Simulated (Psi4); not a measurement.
The Psi4 input for the 1-butoxy radical, with one C–H bond on the carbon next to the methyl group stretched to twice its length:
```
memory 2 GB

molecule {
0 2
  C     2.34449256   -0.09813638   -0.00073337
  C     0.88937594   -0.48778015   -0.21704361
  C    -0.04543918    0.71839659   -0.09204646
  C    -1.50354472    0.27416734   -0.25316904
  O    -2.00858632   -0.48751152    0.68447693
  H     2.65776752    0.64052160   -0.73593568
  H     2.48402591    0.32489821    0.99135532
  H     2.98696168   -0.97020344   -0.09670548
  H     0.58443175   -1.23051715    0.52249205
  H     0.65917458   -1.38174735   -2.19864837
  H     0.08186284    1.16614618    0.89499254
  H     0.19852652    1.46432205   -0.85103369
  H    -2.14713345    1.18699457   -0.35187235
  H    -1.66133505   -0.18719037   -1.26330719
}

set basis sto-3g
set reference uks

energy('b3lyp')
print_variables()
```

### Question
Give the nuclear repulsion energy that Psi4 1.11 prints for this geometry (it doesn't depend on the functional or basis).

### Answer
176.4536 Eh

### Question
Predict the number of basis functions from B3LYP/STO-3G.

### Answer
34

### Question
Estimate the dipole moment that B3LYP/STO-3G returns for this input.

### Answer
1.38 D

### Question
What is the computed <S^2> (B3LYP/STO-3G)?

### Answer
0.752

These values belong to the state on which the SCF converged, which isn't shown to be the lowest.
